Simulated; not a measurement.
Correlation energies from several functionals, in hartree. Species: Sb [Kr] 4d10 5s2 5p3; Ir54+ [Ar] 3d5. Method: non-relativistic Kohn-Sham, r2SCAN, spin-polarised, spherical densities, point nucleus; meta-GGA in the generalised Kohn-Sham scheme; computed with a radial shooting solver on a logarithmic mesh with Libxc functionals. Every spin shell is full or empty, so the densities are truly spherical. Functionals are evaluated on that one density, not self-consistently.

| functional | Sb | Ir54+ |
|---|---|---|
| PW92 | -4.8339 | -2.9469 |
| VWN5 | -4.8554 | -2.9560 |
| Wigner | -2.6493 | -1.1953 |
| PBE | -2.7041 | -1.2276 |
| PBEsol | -3.0594 | -1.4324 |
| P86 | -3.0668 | -1.7515 |
| OP (B88) | -2.4748 | -1.2312 |
| TPSS | -2.7047 | -1.2327 |
| SCAN | -2.6981 | -1.2303 |
| r2SCAN | -2.7142 | -1.2417 |
| B95 | -3.2836 | -1.8644 |
| Tao-Mo | -2.6106 | -1.1757 |

Cost: of two timed runs behind this, the shorter needed 0.19 s of wall time and the longer 0.31 s, on one thread (processor not recorded).
